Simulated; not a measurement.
Redistribution: C2H4F2 + C2H2F3I → C2H4FI + C2H2F4

Species: C2H4F2 `FCCF`, singlet; C2H2F3I (1,1,1-trifluoro-2-iodoethane) `FC(F)(F)CI`, singlet; C2H4FI (1-fluoro-2-iodoethane) `FCCI`, singlet; C2H2F4 `FCC(F)(F)F`, singlet. The partners trade F for I; both sit on C, so the bond types are kept.

Shapes, held fixed at every level: PBE0-D4/def2-TZVP. Flexible molecules stand in one conformer, not always the lowest. Programs: an electronic-structure code. The zero-point and thermal change to 298 K, harmonic and unscaled (PBE0-D4/def2-TZVP), is +1.0 kJ/mol.

```
               level                    kind  ΔH(298 K) (kJ/mol)  less CCSD(T)/def2-TZVPP core time (sum over the molecules)
         HF/def2-SVP            Hartree–Fock                -2.8                     -2.6                                  –
    SPW92/def2-TZVPP                     LDA                +2.9                     +3.1                               14 s
r2SCAN-D4/def2-TZVPP                meta-GGA                +1.2                     +1.4                               48 s
  PBE0-D4/def2-TZVPP           global hybrid                +1.2                     +1.4                               32 s
  wB97X-V/def2-TZVPP  range-separated hybrid                +2.3                     +2.5                               72 s
        MP2/def2-SVP     perturbation theory                -1.3                     -1.1                                  –
  CCSD(T)/def2-TZVPP   coupled cluster or CI                -0.2                      0.0                             33 min
```

The highest level, CCSD(T)/def2-TZVPP, gives ΔH(298 K) = -0.2 kJ/mol; the levels span -2.8 to +2.9. That is about zero within the method's error. They disagree on the sign: 4 of 7 are positive. The column of differences is taken from that level and isn't an error. No measured value is set beside it here. For atoms past krypton def2 sets carry core potentials with scalar relativity. Outer-core shells of I are correlated, in sets that cover them unevenly. Core time is wall time times threads, on shared x86 and Arm servers, and rough.

Timing: 28 timed runs behind this (inputs of 8 atoms) needed 0.8 s to 4.8 min of wall time each (median 5.2 s), on 2 to 4 threads of Arm Neoverse V2 (where recorded). Of these: PBE0-D4/def2-TZVPP single point (4 runs), 1.4 to 3.7 s each; CCSD(T)/def2-SVP single point (4 runs), 1.1 to 9.5 s each; wB97X-V/def2-TZVPP single point (4 runs), 2.6 to 7 s each; CCSD(T)/def2-TZVPP single point (4 runs), 22 s to 4.8 min each. The times give a sense of scale, and aren't a controlled comparison. Some hosts were shared, so the times are rough. The program was a development build.
